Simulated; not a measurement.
Reactions of C₂H₅ClF₂Si (`CC[Si](F)(F)Cl`).

Calculated with an electronic-structure code (gas phase, PBE0-D4/def2-TZVP geometries, no zero-point term in ΔE). CCSD(T)/CBS is the MP2 limit (def2-TZVPP, def2-QZVPP) plus CCSD(T) − MP2 in def2-TZVPP, frozen cores. This one scheme is used for every species. Functionals use def2-TZVPP. Triplets are unrestricted, without spin–orbit coupling. def2 core potentials past Kr. For Br, Ge, Sb outer-core shells are correlated without core-valence functions, which leaves a few kJ/mol of doubt a bond. Scalar relativity is left out up to krypton. One conformer a species, not always the lowest.

```csv
reaction,CCSD(T)/CBS(def2) (kJ/mol)
`CC[Si](F)(F)Cl` + `N#CCBr` → `F[Si](F)(Cl)Br` + `CCCC#N`,?
`CC[Si](F)(F)Cl` + `CC(C)O[SiH2]Cl` → `F[Si](F)(Cl)O[SiH2]Cl` + `CCC(C)C`,-150
`CC[Si](F)(F)Cl` + `[OH][SbH][SiH3]` → `CC[O][SbH][SiH3]` + `F[SiH](F)Cl`,88
`CC[Si](F)(F)Cl` → `C[Si](F)(F)Cl` + `[CH2]` (triplet),424
`CC[Si](F)(F)Cl` + `[NH2][GeH2][Cl]` → `F[Si](F)(Cl)[NH][GeH2][Cl]` + `CC`,-71
`CC[Si](F)(F)Cl` → `C[Si@H](F)[C@@H](F)Cl`,380
`CC[Si](F)(F)Cl` + `S[SiH2]Cl` → `F[Si](F)(Cl)S[SiH2]Cl` + `CC`,?
`CC[Si](F)(F)Cl` + `BN` → `BNCC` + `F[SiH](F)Cl`,70
`CC[Si](F)(F)Cl` + `CC[SiH2]S` → `CC[SiH2]SC` + `C[Si](F)(F)Cl`,?
`CC[Si](F)(F)Cl` + HBr → `F[Si](F)(Cl)Br` + `CC`,-76
```

Q: Fill in the missing values. (Estimate.)

A: The calculation gave: `CC[Si](F)(F)Cl` + `N#CCBr` → `F[Si](F)(Cl)Br` + `CCCC#N`: -119.4 kJ/mol; `CC[Si](F)(F)Cl` + `S[SiH2]Cl` → `F[Si](F)(Cl)S[SiH2]Cl` + `CC`: -50.4 kJ/mol; `CC[Si](F)(F)Cl` + `CC[SiH2]S` → `CC[SiH2]SC` + `C[Si](F)(F)Cl`: +0.6 kJ/mol.

Largest T1 diagnostic: 0.014, for `[OH][SbH][SiH3]`.

Wall-clock times of runs on species here (2 to 17 atoms): PBE0-D4/def2-TZVPP single point (23 runs), 0.5 to 21 s each on 2 to 4 threads, plus one NVIDIA H100 GPU for 7 of the runs; PBE0-D4/def2-TZVP vibrational analysis (16 runs), 1.9 s to 3.8 min each on 2 to 4 threads, plus one NVIDIA H100 GPU for one of the runs. They ran on various AMD EPYC, Arm Neoverse and Intel Xeon processors (where recorded). Some hosts and some GPUs were shared, so the times are rough. The program was a development build.
